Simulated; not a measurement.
Species: Ds I. Configuration: [Rn] 5f14 6d9 7s1 (a chosen configuration; the ground configuration is not known).

Calculated with a radial shooting solver on a logarithmic mesh with Libxc functionals: scalar-relativistic Kohn-Sham, BLYP, spin-unpolarised, spherical densities, point nucleus.

Energy parts (eV):
total: -1219162.47
kinetic: 1614987.91
electron-nucleus: -3252318.98
Hartree: 436201.29
exchange-correlation: -18032.69

Orbitals (lengths in bohr, moments of r in powers of bohr; <r^-3> diverges for s and p1/2):
orbital,occ.,eigenvalue (eV),<r>,<r^-3>,<r^4>,<r^2>
1s,2,-184247.1,0.01007,-,6.829e-08,0.0001479
2s,2,-37178.46,0.04236,-,8.429e-06,0.002160
2p,6,-28083.88,0.04256,106700,0.00001010,0.002233
3s,2,-9900.730,0.1106,-,0.0003006,0.01406
3p,6,-7473.317,0.1202,27880,0.0004422,0.01680
3d,10,-5984.442,0.1107,2504,0.0003551,0.01431
4s,2,-2791.684,0.2361,-,0.005648,0.06297
4p,6,-2007.972,0.2647,8023,0.009141,0.07957
4d,10,-1441.219,0.2734,677.8,0.01113,0.08583
4f,14,-906.8254,0.2601,158.9,0.01027,0.07806
5s,2,-705.3376,0.4680,-,0.08319,0.2449
5p,6,-446.7496,0.5419,2256,0.1528,0.3295
5d,10,-242.4995,0.6138,166.7,0.2675,0.4267
5f,14,-55.3990,0.7523,27.22,0.7544,0.6615
6s,2,-119.3263,0.9703,-,1.552,1.049
6p,6,-52.5218,1.230,421.3,4.244,1.697
6d,9,-5.5653,1.951,14.86,41.39,4.548
7s,1,-8.0327,2.648,-,103.7,7.999

The highest occupied level is 6d at -5.565 eV. Summed over all electrons, <r^2> = 80.05 bohr^2, which gives a Langevin (diamagnetic) susceptibility term of -63.4 x 10^-6 cm^3/mol. The density falls to 0.001 e/bohr^3 at r = 4.46 bohr.

The run behind this took 0.22 s of wall time on one thread (processor not recorded).
